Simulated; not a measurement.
Reaction (ligand exchange at the Si–N bond): `CN([SiH2]F)[SiH2]Cl` + `C=CN[SiH3]` → `C=CN([SiH3])[SiH2]Cl` + `CN[SiH2]F`

Isolated molecules relaxed with PBE0-D4/def2-TZVP; ΔE leaves out vibrations. CCSD(T)/CBS adds triple-zeta CCSD(T) − MP2 to the extrapolated MP2 energy (def2 sets, frozen cores). This one scheme is used for every species. DFT in def2-TZVPP. One conformer a species, not always the lowest.

| level | ΔE (kcal/mol) |
| --- | --- |
| PBE | 3.7 |
| CCSD/CBS(def2) | 2.8 |

**Question.** What does CCSD(T)/CBS give? (An estimate is asked.)

**Answer.** The calculation gave: +2.5 kcal/mol. The listed levels differ from it by 1.2, 0.3 kcal/mol.

Largest T1 diagnostic among the species: 0.012.

In def2-TZVPP, CCSD(T) changes the Hartree–Fock value by −2.2 kcal/mol (the triples alone add −0.3 kcal/mol) and MP2 changes it by −2.5 kcal/mol. The D4 term adds −1.2 kcal/mol with B3LYP and −0.6 kcal/mol with PBE0; it sums over pairs of atoms, weighted by their polarisabilities, and B3LYP, whose exchange is more repulsive, gets the larger term.

B3LYP here is the variant with VWN-RPA as its local correlation; programs differ in this.

CCSD(T)/CBS has its own doubt, a few kJ/mol and more with outer-core shells, so smaller differences from it don't rank the levels.

Wall times of runs on species here (10 to 14 atoms): PBE0-D4/def2-TZVPP single point (4 runs), 2.6 to 7 s each on 2 threads, plus one NVIDIA H100 GPU for 2 of the runs; PBE0-D4/def2-TZVP vibrational analysis (2 runs), 86 s to 3.2 min each on 2 threads, plus one NVIDIA H100 GPU for one of the runs. The processor was AMD EPYC 7R13. The hosts and some GPUs were shared, so the times are rough. The program was a development build.
